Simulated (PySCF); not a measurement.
Caution: the restricted solution is unstable towards spin-unrestricted or complex orbitals, so a lower solution exists.

Species: [Hf(NH3)4]2+ (charge 2, multiplicity 1).

Give the coordination number, mean distance from the central atom to its bonded neighbours and HOMO at the level PySCF with B3LYP-D3(BJ)/def2-TZVP // PBE-D3(BJ)/def2-SVP.


- coordination number: 4
- mean distance from the central atom to its bonded neighbours: 2.316 Å
- HOMO: -12.22 eV
